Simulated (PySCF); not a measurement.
Match the calculated data to a structure.

All candidates are C4H11FSi3.

- NMR, other nuclei: isotropic shieldings of nuclei other than C and H, by class: 349 (1 F), 408 (1 Si), 426 (1 Si), 466 (1 Si) ppm [GIAO PBE0/pcSseg-1]
- Rotational structure: rotational constants A, B, C: 2.314, 0.756, 0.691 GHz [GFN2-xTB]
- Dipole: 1.73 D [PBE0/pcSseg-1]
- 1H NMR: chemical shifts (computed TMS as zero) by class: 4.27 (1 H), 4.01 (1 H), 3.88 (1 H), 3.52 (3 H), 2.48 (1 H), 2.35 (1 H), 1.93 (1 H), 1.80 (1 H), 1.50 (1 H) ppm [GIAO PBE0/pcSseg-1]
- 13C NMR: chemical shifts (computed TMS as zero) by class: 96.0 (1 C), 43.4 (1 C), 40.6 (1 C), 7.6 (1 C) ppm [GIAO PBE0/pcSseg-1]

Electronic properties: PySCF, gas phase, density fitting. Levels stand in brackets. Isolated species at its GFN2-xTB geometry, gas phase. Each NMR value is the plain mean over a class of atoms that symmetry, rotation or inversion makes alike.

Question: Which candidate is it?
A. `F[C@@H]1[SiH2]CC=C1[SiH2][SiH3]`
B. `C[SiH2]C1=CC[SiH2][Si@H]1F`
C. `F[C@]12C[C@H](C1)[Si@@H]([SiH3])[SiH2]2`
D. `C#C[SiH2]C[Si@@H](F)C[SiH3]`

Answer: C. It is `F[C@]12C[C@H](C1)[Si@@H]([SiH3])[SiH2]2`. Numbering: `[F:1][C@:2]12[CH2:3][C@H:4]([CH2:5]1)[Si@@H:6]([SiH3:7])[SiH2:8]2`. Its formula, C4H11FSi3, gives 2 degrees of unsaturation: 2 rings and 0 π bonds in the structure found. 4 carbons fall into 4 classes; from least to most shielded: sp3 C–F carbon [C2] (96.0 ppm), four-membered-ring carbon [C5] (43.4 ppm), four-membered-ring carbon [C3] (40.6 ppm), ring sp3 carbon bound to silicon [C4] (7.6 ppm). Hydrogen classes from least to most shielded: 1 H on an SiH silicon, Si6 (4.27 ppm), 1 H on an SiH2 silicon, Si8 (4.01 ppm), 1 H on an SiH2 silicon, Si8 (3.88 ppm), 3 H on an SiH3 silicon, Si7 (3.52 ppm), 1 H on a four-membered-ring carbon, C5 (2.48 ppm), 1 H on a four-membered-ring carbon, C3 (2.35 ppm), 1 H on a four-membered-ring carbon, C5 (1.93 ppm), 1 H on a four-membered-ring carbon, C3 (1.80 ppm), 1 H on an sp3 carbon bound to silicon, C4 (1.50 ppm). The other shieldings belong to: 349 ppm, alkyl fluorine [F1]; 408 ppm, SiH silicon [Si6]; 426 ppm, SiH2 silicon [Si8]; 466 ppm, SiH3 silicon [Si7]. The optimised geometry has point group C1 and is an asymmetric top.

The others, at the same levels:
- `C#C[SiH2]C[Si@@H](F)C[SiH3]` fails: its computed 13C shifts are 106.0 (1 C), 89.5 (1 C), 0.9 (1 C), -2.5 (1 C) ppm, 1H shifts are 5.49 (1 H), 4.68 (1 H), 4.62 (1 H), 4.06 (3 H), 1.99 (1 H), 0.81 (1 H), 0.25 (1 H), -0.09 (1 H), -0.31 (1 H) ppm and rotational constant A is 1.476 GHz (against 2.314 GHz).
- `F[C@@H]1[SiH2]CC=C1[SiH2][SiH3]` fails: its computed 13C shifts are 152.6 (1 C), 150.0 (1 C), 100.2 (1 C), 20.3 (1 C) ppm, 1H shifts are 6.52 (1 H), 5.93 (1 H), 4.44 (1 H), 4.40 (1 H), 4.36 (1 H), 4.30 (1 H), 3.49 (3 H), 1.99 (1 H), 1.87 (1 H) ppm and rotational constant A is 2.147 GHz (against 2.314 GHz).
- `C[SiH2]C1=CC[SiH2][Si@H]1F` fails: its computed 13C shifts are 172.8 (1 C), 150.9 (1 C), 23.3 (1 C), -4.1 (1 C) ppm, 1H shifts are 7.65 (1 H), 6.11 (1 H), 4.76 (1 H), 4.56 (1 H), 3.84 (1 H), 3.55 (1 H), 2.30 (1 H), 2.03 (1 H), 0.39 (3 H) ppm and rotational constant A is 1.844 GHz (against 2.314 GHz).

Each candidate is one conformer, not necessarily the lowest. Dipoles, sizes and rotational constants follow the conformer. The torsions of the flexible species, by atom-mapped SMILES:
- `[CH:1]#[C:2][SiH2:3][CH2:4][Si@@H:5]([F:6])[CH2:7][SiH3:8]`: C2–Si3–C4–Si5 -71°, Si3–C4–Si5–F6 -67°, C4–Si5–C7–Si8 -175°

The conformers of `F[C@]12C[C@H](C1)[Si@@H]([SiH3])[SiH2]2`, `F[C@@H]1[SiH2]CC=C1[SiH2][SiH3]` and `C[SiH2]C1=CC[SiH2][Si@H]1F` aren't listed.

Cost: 4 timed runs behind this (PBE0/pcSseg-1 NMR shielding; inputs of 19 atoms) needed 83 s to 2 min of wall time each, on one thread of Arm Neoverse N1 or Intel Xeon at 2.5 GHz. The hosts were shared with other jobs.
